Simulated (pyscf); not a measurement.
PySCF, gas phase, ωB97X-D3(BJ)/def2-SVP geometries.

PBE/def2-TZVP puts the barrier of cyclic C₅H₈ (SMILES C1=CCCC1) → cyclic C₅H₈ (SMILES C=CC1CC1) (group migration; singlet surface; C–C broken, C–C formed) at 76.3 kcal/mol and the reaction energy at +20.3 kcal/mol, from the reactant's lowest minimum found. What do PBE0-D3(BJ)/def2-TZVP, M06-2X/def2-TZVP, ωB97M-D3(BJ)/def2-TZVP give on the same structures?

PBE0-D3(BJ): ΔE‡ = 85.9 kcal/mol, ΔE = +22.3 kcal/mol; M06-2X: ΔE‡ = 87.9 kcal/mol, ΔE = +18.8 kcal/mol; ωB97M-D3(BJ): ΔE‡ = 88.1 kcal/mol, ΔE = +21.8 kcal/mol. PBE's barrier lies under all of them, by 9.6 to 11.8 kcal/mol. Its reaction energy lies among theirs. Low barriers are usual for a GGA, whose delocalisation error favours stretched bonds, but part of the gap here may come from the closed-shell treatment of the saddle, which tends to cost more with more exact exchange. On the product side the descent ends in a point that may be a rotor saddle (no frequency run), 1.2 kcal/mol over the lowest minimum found and 68.6 kcal/mol under the saddle at ωB97X-D3(BJ)/def2-TZVP. At ωB97X-D3(BJ)/def2-TZVP the barrier from the zero used here is 92.1 kcal/mol. With closed-shell saddles, the same reactants have a lower exit, to cyclic C₅H₈ (SMILES [C]1CCCC1) [singlet] (barrier +69.7 kcal/mol at ωB97M-D3(BJ)/def2-TZVP, against +88.1 kcal/mol here); spin polarisation, which would lower only the barrier here, could change that order. This is the saddle that the search found; another between the same sides may lie lower. The saddle was run as a closed-shell (restricted) singlet, and at the geometry's level that solution is unstable towards spin polarisation, while those of both minima are stable. Biradical character is thus likely at the saddle, and a spin-polarised solution would lower the barrier there.
